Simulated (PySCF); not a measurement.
Gas-phase reaction: CH₃CF₃ + 4 CHF₃ = 3 C₂HF₅ + 2 H₂

Computed with PySCF and rigid-rotor harmonic-oscillator thermochemistry at 1 bar. † marks an energy on the PBE0/def2-TZVP geometry and frequencies; other levels use their own. MP2 freezes the core. 6-31G* has spherical d functions here. All species are closed-shell singlets. B3LYP is the form with VWN-RPA correlation. MP2 isn't extrapolated to the basis-set limit; its ΔH°(298 K) is 209.5 kJ in def2-SVP and 211.5 kJ in def2-TZVPP. The harmonic model lacks anharmonicity and excited electronic states, which grow with temperature; levels with a mode under 35 cm⁻¹ are left out. Internal rotation in CH₃CF₃, C₂HF₅ is treated as a harmonic vibration of one conformer, which makes the entropy rough.

ΔH° and ΔS° at 298 K: B3LYP/6-31G* 178 kJ, -59 J/K; MP2/def2-TZVPP† 212 kJ, -64 J/K; PBE/def2-TZVP† 202 kJ, -64 J/K; r2SCAN/def2-TZVP† 190 kJ, -64 J/K; ωB97M-V/def2-TZVP† 191 kJ, -64 J/K.

Question: With the heat capacities included, give log10 K (1 bar) at 500, 1200, 1600, 1800, 2500 K from B3LYP/6-31G*, MP2/def2-TZVPP†, PBE/def2-TZVP†, r2SCAN/def2-TZVP†, ωB97M-V/def2-TZVP†.

Answer: 
```csv
T (K),B3LYP/6-31G*,MP2/def2-TZVPP†,PBE/def2-TZVP†,r2SCAN/def2-TZVP†,ωB97M-V/def2-TZVP†
500,-21.3,-25.1,-24.1,-22.9,-23.0
1200,-9.1,-10.9,-10.5,-10.0,-10.0
1600,-6.7,-8.2,-7.9,-7.5,-7.5
1800,-5.9,-7.3,-7.0,-6.6,-6.7
2500,-4.1,-5.1,-4.9,-4.7,-4.7
```
